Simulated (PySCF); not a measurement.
disulfane (H2S2), SMILES SS. Heavy atoms are numbered as in [SH:1][SH:2]. Hydrogens are named by the atom that carries them.

Geometry optimised at PBE0-D3(BJ)/def2-TZVP.

Method: PySCF with CAM-B3LYP/def2-TZVPD.

Mulliken values depend strongly on the basis, most of all with diffuse functions as here. Atomic charges (e), one atom of each kind:

```json
[
 {"atom": "S1 (SH)", "meta-Löwdin": "-0.09", "Mulliken": "-0.16", "IAO": "___"},
 {"atom": "H on S1", "meta-Löwdin": "0.09", "Mulliken": "0.16", "IAO": "___"}
]
```

Q: What belongs in the gaps? (An estimate is asked for; the answer gives what the named calculation found.)

A: 
- S1 (SH), IAO: -0.09
- H on S1, IAO: 0.09
